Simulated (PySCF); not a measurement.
Isomers of C8H13N, mass 123.105 u with the commonest isotopes. Computed with PBE0/pcSseg-1 in PySCF (dipole) on a GFN2-xTB geometry, gas phase. One conformer each, none proved a minimum here; rigid rotors.

Question: Order these by rotational constant C, smallest first.
A. `[H]/[N:2]=[CH:3]\[C@@H:4]1[CH2:5][CH2:6][CH2:7][C@H:8]2[CH2:9][C@@H:10]12` with N2–C3–C4–C5 -118°, C3–C4–C5–C6 -78°, C4–C5–C6–C7 -66°, C5–C6–C7–C8 53°, C6–C7–C8–C9 -92°
B. `[CH:1]#[C:2][CH2:3]/[C:4](=[N:5]\[CH3:6])[CH:7]([CH3:8])[CH3:9]` with C2–C3–C4–N5 -76°, C3–C4–C7–C8 66°
C. `[H]/[N:8]=[C:7]1\[CH2:6][CH2:5][CH2:4][C@H:3]([CH:2]=[CH2:1])[CH2:9]1` with C1–C2–C3–C4 119°, C2–C3–C4–C5 180°, C3–C4–C5–C6 -59°, C4–C5–C6–C7 55°, C5–C6–C7–N8 125°
D. `[CH2:1]=[CH:2]/[CH:3]=[CH:4]/[N:5]=[CH:6]\[CH2:7][CH2:8][CH3:9]` with C1–C2–C3–C4 176°, C3–C4–N5–C6 130°, N5–C6–C7–C8 -106°, C6–C7–C8–C9 65°
E. `[CH2:1]=[C:2]([CH2:3][CH3:4])[C@@H:5]1[N:6]=[C:7]1[CH2:8][CH3:9]` with C1–C2–C3–C4 103°, C1–C2–C5–N6 -152°, N6–C7–C8–C9 -162°
F. `[CH2:1]=[CH:2][CH2:3][N:4]=[C:5]1[CH2:6][CH2:7][CH2:8][CH2:9]1` with C1–C2–C3–N4 143°, C2–C3–N4–C5 -157°, N4–C5–C6–C7 -166°, C5–C6–C7–C8 -32°, C6–C7–C8–C9 39°, C7–C8–C9–C5 -30°
G. `[CH3:1][CH2:2][CH2:3][c:4]1[cH:5][cH:6][n:7]([CH3:8])[cH:9]1` with C1–C2–C3–C4 66°, C2–C3–C4–C5 75°
H. `[CH2:1]=[N:2][C@@H:3]1[CH2:4][CH:5]=[C:6]([CH2:7][CH3:8])[CH2:9]1` with C1–N2–C3–C4 -121°, C5–C6–C7–C8 112°, N2–C3–C4–C5 -135°, C3–C4–C5–C6 11°, C5–C6–C9–C3 -11°, N2–C3–C9–C6 135°

Answer: D (649.7 MHz), F (667.1 MHz), H (774.2 MHz), G (864.5 MHz), C (889.8 MHz), B (960.7 MHz), E (1024 MHz), A (1051 MHz).

Question: Order these by rotational constant A, largest first.
A. `[CH:1]#[C:2][CH2:3]/[C:4](=[N:5]\[CH3:6])[CH:7]([CH3:8])[CH3:9]` with C2–C3–C4–N5 -76°, C3–C4–C7–C8 66°
B. `[CH2:1]=[CH:2]/[CH:3]=[CH:4]/[N:5]=[CH:6]\[CH2:7][CH2:8][CH3:9]` with C1–C2–C3–C4 176°, C3–C4–N5–C6 130°, N5–C6–C7–C8 -106°, C6–C7–C8–C9 65°
C. `[CH2:1]=[CH:2][CH2:3][N:4]=[C:5]1[CH2:6][CH2:7][CH2:8][CH2:9]1` with C1–C2–C3–N4 143°, C2–C3–N4–C5 -157°, N4–C5–C6–C7 -166°, C5–C6–C7–C8 -32°, C6–C7–C8–C9 39°, C7–C8–C9–C5 -30°
D. `[CH2:1]=[N:2][C@@H:3]1[CH2:4][CH:5]=[C:6]([CH2:7][CH3:8])[CH2:9]1` with C1–N2–C3–C4 -121°, C5–C6–C7–C8 112°, N2–C3–C4–C5 -135°, C3–C4–C5–C6 11°, C5–C6–C9–C3 -11°, N2–C3–C9–C6 135°
E. `[H]/[N:2]=[CH:3]\[C@@H:4]1[CH2:5][CH2:6][CH2:7][C@H:8]2[CH2:9][C@@H:10]12` with N2–C3–C4–C5 -118°, C3–C4–C5–C6 -78°, C4–C5–C6–C7 -66°, C5–C6–C7–C8 53°, C6–C7–C8–C9 -92°
F. `[CH2:1]=[C:2]([CH2:3][CH3:4])[C@@H:5]1[N:6]=[C:7]1[CH2:8][CH3:9]` with C1–C2–C3–C4 103°, C1–C2–C5–N6 -152°, N6–C7–C8–C9 -162°
G. `[CH3:1][CH2:2][CH2:3][c:4]1[cH:5][cH:6][n:7]([CH3:8])[cH:9]1` with C1–C2–C3–C4 66°, C2–C3–C4–C5 75°

Answer: C (4930 MHz), D (3839 MHz), G (3451 MHz), B (2872 MHz), E (2726 MHz), F (2282 MHz), A (1953 MHz).

Question: Order these by out-of-plane moment Σ m c² = (Ia + Ib − Ic)/2, largest first.
A. `[H]/[N:2]=[CH:3]\[C@@H:4]1[CH2:5][CH2:6][CH2:7][C@H:8]2[CH2:9][C@@H:10]12` with N2–C3–C4–C5 -118°, C3–C4–C5–C6 -78°, C4–C5–C6–C7 -66°, C5–C6–C7–C8 53°, C6–C7–C8–C9 -92°
B. `[CH2:1]=[CH:2]/[CH:3]=[CH:4]/[N:5]=[CH:6]\[CH2:7][CH2:8][CH3:9]` with C1–C2–C3–C4 176°, C3–C4–N5–C6 130°, N5–C6–C7–C8 -106°, C6–C7–C8–C9 65°
C. `[CH3:1][CH2:2][CH2:3][c:4]1[cH:5][cH:6][n:7]([CH3:8])[cH:9]1` with C1–C2–C3–C4 66°, C2–C3–C4–C5 75°
D. `[CH2:1]=[N:2][C@@H:3]1[CH2:4][CH:5]=[C:6]([CH2:7][CH3:8])[CH2:9]1` with C1–N2–C3–C4 -121°, C5–C6–C7–C8 112°, N2–C3–C4–C5 -135°, C3–C4–C5–C6 11°, C5–C6–C9–C3 -11°, N2–C3–C9–C6 135°
E. `[H]/[N:8]=[C:7]1\[CH2:6][CH2:5][CH2:4][C@H:3]([CH:2]=[CH2:1])[CH2:9]1` with C1–C2–C3–C4 119°, C2–C3–C4–C5 180°, C3–C4–C5–C6 -59°, C4–C5–C6–C7 55°, C5–C6–C7–N8 125°
F. `[CH2:1]=[C:2]([CH2:3][CH3:4])[C@@H:5]1[N:6]=[C:7]1[CH2:8][CH3:9]` with C1–C2–C3–C4 103°, C1–C2–C5–N6 -152°, N6–C7–C8–C9 -162°
G. `[CH:1]#[C:2][CH2:3]/[C:4](=[N:5]\[CH3:6])[CH:7]([CH3:8])[CH3:9]` with C2–C3–C4–N5 -76°, C3–C4–C7–C8 66°
H. `[CH2:1]=[CH:2][CH2:3][N:4]=[C:5]1[CH2:6][CH2:7][CH2:8][CH2:9]1` with C1–C2–C3–N4 143°, C2–C3–N4–C5 -157°, N4–C5–C6–C7 -166°, C5–C6–C7–C8 -32°, C6–C7–C8–C9 39°, C7–C8–C9–C5 -30°
I. `[CH2:1]=[N:2][C:3]1=[CH:4][CH2:5][CH2:6][CH2:7][CH2:8][CH2:9]1` with C1–N2–C3–C4 47°, C3–C4–C5–C6 63°, C4–C5–C6–C7 -79°, C5–C6–C7–C8 66°, C6–C7–C8–C9 -66°

Answer: F (89.11 u·Å²), G (58.54 u·Å²), A (44.52 u·Å²), C (43.80 u·Å²), I (36.80 u·Å²), B (34.47 u·Å²), E (27.09 u·Å²), D (26.24 u·Å²), H (22.27 u·Å²).

```json
{"SMILES": "C=C(CC)[C@@H]1N=C1CC", "point group": "C1", "Ia (u·Å²)": "221.48", "Ib (u·Å²)": "450.36", "Ic (u·Å²)": "493.62", "κ": "-0.84", "μa (D)": "2.19", "μb (D)": "1.29", "μc (D)": "1.38"}
{"SMILES": "C=N[C@@H]1CC=C(CC)C1", "point group": "C1", "Ia (u·Å²)": "131.64", "Ib (u·Å²)": "573.58", "Ic (u·Å²)": "652.75", "κ": "-0.93", "μa (D)": "0.03", "μb (D)": "0.46", "μc (D)": "1.18"}
{"SMILES": "[H]/N=C\\[C@@H]1CCC[C@H]2C[C@H]21", "point group": "C1", "Ia (u·Å²)": "185.36", "Ib (u·Å²)": "384.48", "Ic (u·Å²)": "480.80", "κ": "-0.69", "μa (D)": "2.32", "μb (D)": "0.07", "μc (D)": "1.11"}
{"SMILES": "C#CC/C(=N\\C)C(C)C", "point group": "C1", "Ia (u·Å²)": "258.75", "Ib (u·Å²)": "384.37", "Ic (u·Å²)": "526.03", "κ": "-0.29", "μa (D)": "0.14", "μb (D)": "0.71", "μc (D)": "1.16"}
{"SMILES": "C=C/C=C/N=C\\CCC", "point group": "C1", "Ia (u·Å²)": "175.95", "Ib (u·Å²)": "670.86", "Ic (u·Å²)": "777.88", "κ": "-0.91", "μa (D)": "2.10", "μb (D)": "0.80", "μc (D)": "1.26"}
{"SMILES": "C=CCN=C1CCCC1", "point group": "C1", "Ia (u·Å²)": "102.51", "Ib (u·Å²)": "699.64", "Ic (u·Å²)": "757.61", "κ": "-0.97", "μa (D)": "1.56", "μb (D)": "1.48", "μc (D)": "0.03"}
{"SMILES": "[H]/N=C1\\CCC[C@H](C=C)C1", "point group": "C1", "Ia (u·Å²)": "178.24", "Ib (u·Å²)": "443.91", "Ic (u·Å²)": "567.97", "κ": "-0.74", "μa (D)": "0.16", "μb (D)": "2.40", "μc (D)": "0.46"}
{"SMILES": "C=NC1=CCCCCC1", "point group": "C1", "Ia (u·Å²)": "175.17", "Ib (u·Å²)": "416.34", "Ic (u·Å²)": "517.91", "κ": "-0.75", "μa (D)": "0.57", "μb (D)": "0.58", "μc (D)": "1.07"}
{"SMILES": "CCCc1ccn(C)c1", "point group": "C1", "Ia (u·Å²)": "146.46", "Ib (u·Å²)": "525.74", "Ic (u·Å²)": "584.60", "κ": "-0.93", "μa (D)": "1.82", "μb (D)": "1.10", "μc (D)": "0.08"}
```

Timing: 9 timed runs behind this (PBE0/pcSseg-1 NMR shielding; inputs of 22 atoms) needed 35 s to 1.9 min of wall time each (median 49 s), on one thread of Arm Neoverse N1 or Arm Neoverse V1 (where recorded). Some hosts were shared with other jobs, which can slow a run.
